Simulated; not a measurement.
A geometry optimisation was started from the structure below. GeCl3(OH), start shape: square planar, trans Cl/Cl, Cl/O.

```xyz
6

Ge    -0.3086     0.0000    -0.1465
O      1.4790     0.0000    -0.1465
H      1.8889     0.0000     0.7326
Cl    -0.3086     2.1335    -0.1465
Cl    -2.4421     0.0000    -0.1465
Cl    -0.3086    -2.1335    -0.1465
```
Charge 0, spin multiplicity 1.

Problem. Does this structure survive relaxation with PBE0/def2-TZVP, restricted, and what comes out?

Solution. After 15 energy evaluations the energy has fallen by 244.3 kJ/mol and the intended bonds are there, in a shape that is tetrahedral. The end point (Cs): first-order saddle, 101i cm⁻¹. The lowest imaginary mode moves mainly H3. The symmetry of the start probably held the run here.
Displaced along the imaginary mode, the structure relaxes by a further 0.73 kJ/mol and now the bonds are those of the previous point, in a shape that is tetrahedral (now against before: another conformation, Cl–Ge–O–H torsions 60/180° against 0/120°). The end point (Cs): minimum.

Final distances Ge1–O2 1.747 Å, Ge1–Cl4 2.125 Å, Ge1–Cl5 2.125 Å, Ge1–Cl6 2.109 Å; angles at Ge1 106, 108, 110, 110, 111, 111°.

Bonds are judged by distance (1.2 times the sum of covalent radii, 1.32 for bridging hydrogen, 1.5 where pieces are held stiffly; atoms across a flat four-ring of two O, N, S or halogen bridges, and doubly bridged s-block atoms, are not joined).
